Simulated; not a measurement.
SiMeF3 (CH₃F₃Si). Charge 0, multiplicity 3. Geometry PBE-D4/def2-SVP, that of the neutral singlet; atoms count from 1.

```xyz
8

Si    0.5644   -0.6200   -0.0769
C    -0.6721    0.7382    0.0915
H    -0.4323    1.3758    0.9652
H    -1.6894    0.3224    0.2310
H    -0.6760    1.3747   -0.8152
F     0.2357   -1.5811   -1.3393
F     0.6057   -1.5639    1.2395
F     2.0639   -0.0460   -0.2959
```

At PBE0-D4/def2-TZVP a singlet of charge 0 lies 9.36 eV below the triplet at the same geometry.

**Question.** Estimate the Mulliken populations from the PBE0/def2-TZVP orbitals of the program.

**Answer.** 
```json
{"atom": "Si1", "charge (e)": "0.29", "spin (α − β)": "1.02"}
{"atom": "C2", "charge (e)": "0.73", "spin (α − β)": "-0.42"}
{"atom": "H3", "charge (e)": "-0.16", "spin (α − β)": "0.42"}
{"atom": "H4", "charge (e)": "-0.16", "spin (α − β)": "0.42"}
{"atom": "H5", "charge (e)": "-0.16", "spin (α − β)": "0.42"}
{"atom": "F6", "charge (e)": "-0.18", "spin (α − β)": "0.05"}
{"atom": "F7", "charge (e)": "-0.18", "spin (α − β)": "0.05"}
{"atom": "F8", "charge (e)": "-0.18", "spin (α − β)": "0.05"}
```
Mulliken values depend strongly on the basis.

**Question.** Where does the spin sit?

**Answer.** Summed by element: Si 1.02, C -0.42, H 1.25, F 0.14, of 2 unpaired in all. Largest on single atoms: Si1 1.02, H4 0.42, H5 0.42.

**Question.** And the Mayer bond orders between heavy atoms (over 0.3)?

**Answer.** Si1–F6 1.00 (1.62 Å); Si1–F7 1.00 (1.62 Å); Si1–F8 1.00 (1.62 Å).
